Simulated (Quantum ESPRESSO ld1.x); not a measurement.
Input file for ld1.x (Quantum ESPRESSO 7.5):

```
 &input
    zed=96.0,
    iswitch=1,
    rel=1,
    lsd=1,
    dft='PW',
    config='[Kr] 4d10 4f14 5s2 5p3',
    verbosity='high',
    prefix='ld1',
    max_out_wfc=37,
    file_charge='ld1.rho',
 /
```

Output:

```
     Program LD1 v.7.5 starts

     --------------------------- All-electron run ----------------------------

     scalar relativistic calculation

     atomic number is 96.00
     dft =PW   lsd =1 sic =0 latt =0  beta=0.20 tr2=1.0E-14
     Exchange-correlation= PW
                           (   1   4   0   0   0   0   0)
     mesh =2147 r(mesh) =  99.84828 a.u. xmin = -8.00 dx = 0.00800
     1 Ry =  13.60569312 eV, c = 137.03599908

     n l     nl                  e(Ry)          e(Ha)          e(eV)
     1 0     1S 1( 1.00)   -9541.067739966   -4770.533869983-129812.8397357
     2 0     2S 1( 1.00)   -1868.099329641    -934.049664820 -25416.7862024
     2 1     2P 1( 3.00)   -1538.641933463    -769.320966731 -20934.2899729
     3 0     3S 1( 1.00)    -526.708326180    -263.354163090  -7166.2318513
     3 1     3P 1( 3.00)    -436.191888822    -218.095944411  -5934.6929820
     4 0     4S 1( 1.00)    -184.064917266     -92.032458633  -2504.3307790
     4 1     4P 1( 3.00)    -154.270088305     -77.135044153  -2098.9514795
     3 2     3D 1( 5.00)    -363.411904860    -181.705952430  -4944.4708548
     4 2     4D 1( 5.00)    -126.394460199     -63.197230100  -1719.6842379
     4 3     4F 1( 7.00)     -97.701654115     -48.850827057  -1329.2987235
     5 0     5S 1( 1.00)     -86.089060052     -43.044530026  -1171.3013323
     5 1     5P 1( 3.00)     -75.261169237     -37.630584618  -1023.9803727
     1 0     1S 2( 1.00)   -9540.978391523   -4770.489195761-129811.6240882
     2 0     2S 2( 1.00)   -1868.046144756    -934.023072378 -25416.0625851
     2 1     2P 2( 3.00)   -1538.571345102    -769.285672551 -20933.3295693
     3 0     3S 2( 1.00)    -526.650395725    -263.325197863  -7165.4436673
     3 1     3P 2( 3.00)    -436.129731403    -218.064865701  -5933.8472873
     4 0     4S 2( 1.00)    -183.970986456     -91.985493228  -2503.0527852
     4 1     4P 2( 3.00)    -154.164139452     -77.082069726  -2097.5099720
     3 2     3D 2( 5.00)    -363.352481118    -181.676240559  -4943.6623536
     4 2     4D 2( 5.00)    -126.275299098     -63.137649549  -1718.0629685
     4 3     4F 2( 7.00)     -97.580464380     -48.790232190  -1327.6498532
     5 0     5S 2( 1.00)     -85.586298867     -42.793149433  -1164.4609179
     5 1     5P 2( 0.00)     -74.716691486     -37.358345743  -1016.5723755

     final scf error:  8.9E-15 reached in  24 iterations

     Etot =  -61571.814911 Ry,  -30785.907455 Ha, -837727.218701 eV
     Total magnetization:    3.00 Bohr mag.

     Ekin =   74108.956360 Ry,   37054.478180 Ha, 1008303.717902 eV
     Encl = -152961.999564 Ry,  -76480.999782 Ha,-2081154.025548 eV
     Eh   =   18198.381818 Ry,    9099.190909 Ha,  247601.598355 eV
     Exc  =    -917.153525 Ry,    -458.576763 Ha,  -12478.509410 eV

     normalization and overlap integrals

     s(1S/1S) =  1.000000  <r> =   0.0128  <r2> =    0.0002  r(max) =   0.0075
     s(1S/2S) = -0.060430
     s(1S/3S) = -0.026346
     s(1S/4S) = -0.013566
     s(1S/5S) = -0.007536
     s(2S/2S) =  1.000000  <r> =   0.0536  <r2> =    0.0034  r(max) =   0.0450
     s(2S/3S) = -0.017515
     s(2S/4S) = -0.008565
     s(2S/5S) = -0.004696
     s(2P/2P) =  1.000000  <r> =   0.0506  <r2> =    0.0031  r(max) =   0.0390
     s(2P/3P) = -0.013001
     s(2P/4P) = -0.006090
     s(2P/5P) = -0.003349
     s(3S/3S) =  1.000000  <r> =   0.1384  <r2> =    0.0220  r(max) =   0.1284
     s(3S/4S) = -0.006402
     s(3S/5S) = -0.003360
     s(3P/3P) =  1.000000  <r> =   0.1437  <r2> =    0.0240  r(max) =   0.1316
     s(3P/4P) = -0.005218
     s(3P/5P) = -0.002743
     s(4S/4S) =  1.000000  <r> =   0.2967  <r2> =    0.0993  r(max) =   0.2836
     s(4S/5S) = -0.002498
     s(4P/4P) =  1.000000  <r> =   0.3206  <r2> =    0.1165  r(max) =   0.3047
     s(4P/5P) = -0.002094
     s(3D/3D) =  1.000000  <r> =   0.1309  <r2> =    0.0200  r(max) =   0.1077
     s(3D/4D) = -0.003854
     s(4D/4D) =  1.000000  <r> =   0.3296  <r2> =    0.1247  r(max) =   0.3072
     s(4F/4F) =  1.000000  <r> =   0.3175  <r2> =    0.1165  r(max) =   0.2618
     s(5S/5S) =  1.000000  <r> =   0.5718  <r2> =    0.3640  r(max) =   0.5642
     s(5P/5P) =  1.000000  <r> =   0.6222  <r2> =    0.4321  r(max) =   0.6161
     s(1S/1S) =  1.000000  <r> =   0.0128  <r2> =    0.0002  r(max) =   0.0075
     s(1S/2S) = -0.060430
     s(1S/3S) = -0.026345
     s(1S/4S) = -0.013568
     s(1S/5S) = -0.007566
     s(2S/2S) =  1.000000  <r> =   0.0536  <r2> =    0.0034  r(max) =   0.0450
     s(2S/3S) = -0.017515
     s(2S/4S) = -0.008566
     s(2S/5S) = -0.004714
     s(2P/2P) =  1.000000  <r> =   0.0506  <r2> =    0.0031  r(max) =   0.0390
     s(2P/3P) = -0.013000
     s(2P/4P) = -0.006093
     s(2P/5P) = -0.003356
     s(3S/3S) =  1.000000  <r> =   0.1384  <r2> =    0.0220  r(max) =   0.1284
     s(3S/4S) = -0.006403
     s(3S/5S) = -0.003372
     s(3P/3P) =  1.000000  <r> =   0.1437  <r2> =    0.0240  r(max) =   0.1316
     s(3P/4P) = -0.005220
     s(3P/5P) = -0.002748
     s(4S/4S) =  1.000000  <r> =   0.2966  <r2> =    0.0992  r(max) =   0.2836
     s(4S/5S) = -0.002508
     s(4P/4P) =  1.000000  <r> =   0.3204  <r2> =    0.1164  r(max) =   0.3047
     s(4P/5P) = -0.002099
     s(3D/3D) =  1.000000  <r> =   0.1309  <r2> =    0.0200  r(max) =   0.1077
     s(3D/4D) = -0.003858
     s(4D/4D) =  1.000000  <r> =   0.3293  <r2> =    0.1244  r(max) =   0.3072
     s(4F/4F) =  1.000000  <r> =   0.3169  <r2> =    0.1160  r(max) =   0.2618
     s(5S/5S) =  1.000000  <r> =   0.5707  <r2> =    0.3628  r(max) =   0.5642
     s(5P/5P) =  1.000000  <r> =   0.6216  <r2> =    0.4316  r(max) =   0.6161

     ------------------------ End of All-electron run ------------------------
```

Run on one thread of a shared host, so times are rough (Intel(R) Xeon(R) Processor @ 2.60GHz): 0.72 s of CPU time, 1.5 s wall, 24 iterations on 2147 mesh points.
